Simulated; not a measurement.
Ra4.75+, configuration [Hg] 6p(up 2, down 1.25) (fractional occupations, a model configuration). Method: scalar-relativistic Kohn-Sham, r2SCAN, spin-polarised, spherical densities, finite nucleus; meta-GGA in the generalised Kohn-Sham scheme; Fermi nuclear charge, rms radius 5.7211 fm; computed with a radial shooting solver on a logarithmic mesh with Libxc functionals.

Normalised radial functions P(r) = r R(r), r in bohr:

| r | 5p down | 6p down |
|---|---|---|
| 0.001591 | 0.0089 | 0.0038 |
| 0.002138 | 0.0144 | 0.0062 |
| 0.002875 | 0.0230 | 0.0099 |
| 0.003865 | 0.0366 | 0.0157 |
| 0.005156 | 0.0569 | 0.0244 |
| 0.006932 | 0.0881 | 0.0378 |
| 0.009319 | 0.1330 | 0.0571 |
| 0.01243 | 0.1916 | 0.0822 |
| 0.01671 | 0.2641 | 0.1133 |
| 0.02247 | 0.3350 | 0.1436 |
| 0.02997 | 0.3723 | 0.1594 |
| 0.04029 | 0.3279 | 0.1401 |
| 0.05417 | 0.1497 | 0.0632 |
| 0.07283 | -0.1566 | -0.0685 |
| 0.09713 | -0.4481 | -0.1926 |
| 0.1306 | -0.4825 | -0.2039 |
| 0.1756 | -0.0688 | -0.0216 |
| 0.2342 | 0.5356 | 0.2356 |
| 0.3148 | 0.7216 | 0.2925 |
| 0.4233 | 0.0814 | -0.0173 |
| 0.5646 | -0.8713 | -0.4037 |
| 0.7591 | -1.3244 | -0.4054 |
| 1.021 | -1.0035 | 0.1067 |
| 1.372 | -0.4419 | 0.6936 |
| 1.83 | -0.1164 | 0.8709 |
| 2.46 | -0.0156 | 0.6019 |
| 3.308 | -0.0009 | 0.2340 |
| 4.412 | 0.0000 | 0.0491 |
| 5.932 | 0.0000 | 0.0043 |

5p down: eigenvalue -210.29 eV, 3 radial nodes at r = 0.0633, 0.181, 0.434 bohr, <r> = 0.825 bohr, 90 % of the charge inside 1.18 bohr. 6p down: eigenvalue -58.064 eV, 4 radial nodes at r = 0.0631, 0.180, 0.418, 0.971 bohr, <r> = 1.90 bohr, 90 % of the charge inside 2.68 bohr.

The calculation behind this took 0.2 s (wall time) on one thread (processor not recorded).
